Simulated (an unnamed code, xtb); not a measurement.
## A geometry optimisation of C2H4FZn with r2SCAN-D4/def2-SVP

The starting geometry of this gas-phase doublet has its atoms placed at random.

```xyz
8

C    -0.3086   -1.6524   -0.5436
C     0.7124    1.3115   -0.7343
F    -0.6105   -0.7889   -1.6036
Zn    1.2114   -1.1328    0.3745
H     1.7390   -0.2013    1.4805
H     0.5772    1.0971    0.3180
H    -1.1029   -0.8513    0.2545
H     1.5709    0.9077    0.6684
```

Problem. One run relaxed it with r2SCAN-D4/def2-SVP. What is a likely outcome?

Solution. It ends as a structure given below by its coordinates. Distances that change by over a tenth: C2–Zn4 (2.73 → 2.35 Å). Contacts that close: C1–C2 (3.14 → 1.44 Å), C1–H7 (1.38 → 1.10 Å), C2–H8 (1.69 → 1.09 Å).

The energy falls by 10.12 eV over 24 steps:

```csv
step,E − E(last) (eV)
1,10.117
4,7.141
6,5.490
9,3.543
11,3.027
14,2.322
16,0.476
19,0.039
21,0.001
24,0.000
```

Final geometry (Å):

```yaml
atoms:
  - { symbol: C, position_ang: [-0.1624, -0.5184, -0.4000] }
  - { symbol: C, position_ang: [0.3619, 0.8001, -0.1469] }
  - { symbol: F, position_ang: [-0.0538, -0.9662, -1.7011] }
  - { symbol: Zn, position_ang: [1.3030, -1.1197, 0.8352] }
  - { symbol: H, position_ang: [2.4554, -1.4271, 1.7948] }
  - { symbol: H, position_ang: [-0.0509, 1.4158, 0.6573] }
  - { symbol: H, position_ang: [-1.1722, -0.7309, -0.0069] }
  - { symbol: H, position_ang: [1.1078, 1.2362, -0.8180] }
```

From the same start GFN2-xTB ends elsewhere, in pieces: C2H3F + HZn.

From so rough a start the end depends on the optimiser's path, so another program may land elsewhere. No frequencies were run, so the end isn't proven a minimum. Open shells are spin-unrestricted. Run with the unnamed code, 3 min on 2 threads of Arm Neoverse V2, on a shared host.
